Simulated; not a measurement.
Reaction (ligand exchange at the Si–C bond): `F[SiH2][CH2][AlH2]` + `N[SiH](O)O` → `O[SiH](O)N[SiH2]F` + `[CH3][AlH2]`

Isolated molecules relaxed with PBE0-D4/def2-TZVP; ΔE leaves out vibrations. CCSD(T)/CBS is the MP2 limit (def2-TZVPP, def2-QZVPP) plus CCSD(T) − MP2 in def2-TZVPP, frozen cores. This one scheme is used for every species. DFT in def2-TZVPP. Each species was taken in one conformer, which may not be the lowest.

| level | ΔE (kJ/mol) |
| --- | --- |
| PBE-D4 | -52.8 |
| ωB97X-V | -58.7 |
| PBE | -50.2 |
| HF/def2-QZVPP | -64.3 |

Question: What does CCSD(T)/CBS give? (Estimate.)

Answer: Computed: -57.5 kJ/mol. The listed levels differ from it by 4.7, -1.2, 7.3, -6.8 kJ/mol.

Largest T1 diagnostic among the species: 0.012.

The D4 term adds −4.1 kJ/mol with B3LYP and −2.4 kJ/mol with PBE0; it sums over pairs of atoms, weighted by their polarisabilities, and B3LYP, whose exchange is more repulsive, gets the larger term. In def2-TZVPP, CCSD(T) changes the Hartree–Fock value by +5.6 kJ/mol (the triples alone add +0.5 kJ/mol) and MP2 changes it by +5.3 kJ/mol.

B3LYP here is the variant with VWN-RPA as its local correlation; programs differ in this.

CCSD(T)/CBS has its own doubt, a few kJ/mol and more with outer-core shells, so smaller differences from it don't rank the levels.

Wall-clock times of runs on species here: CCSD(T)/def2-QZVPP single point (2 runs), 16 s to 6.2 min each. They ran on 2 threads of AMD EPYC 7R13 (where recorded), plus one NVIDIA H100 GPU for one of the runs. Some shared hosts and GPUs; development build.
